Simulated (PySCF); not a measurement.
**Ionisation energy of Po²⁺ by level of theory**

Po²⁺ [Xe] 4f14 5d10 6s2 6p2 (3P) → Po³⁺ [Xe] 4f14 5d10 6s2 6p1 (2P), as a difference of total energies. All numbers are calculated (PySCF 2.14, a scalar-relativistic core potential, in aug-cc-pVTZ-PP with one added diffuse shell each of d, f type with ECP60MDF (6s5p5d3f, 67 functions)). Correlated levels: valence: 5s2 5p6 5d10 frozen. The calculations carry no spin-orbit coupling.

```tsv
method	ionisation energy (eV)
UHF	25.601
LDA	26.366
PBE	26.119
PBE0	26.185
r2SCAN	26.274
PW91	26.206
wB97M-V	26.064
B97-3	25.946
BHandHLYP	26.112
MP2 (valence)	25.877
SCS-MP2 (valence)	25.822
```

How much does correlation contribute at MP2 (valence)?

25.877 − (25.601) = 0.276 eV, measured against UHF.

Spin-orbit coupling is strong in these open shells (close to jj coupling). The scalar numbers leave it out and a first-order estimate fails, so it can dominate the gap to the real levels.

Errors of the correlated levels include the incompleteness of this basis and the frozen core.

For comparison: 27.3 ± 0.7 eV (semi-empirical (NIST evaluation); NIST Atomic Spectra Database, ionization energies).
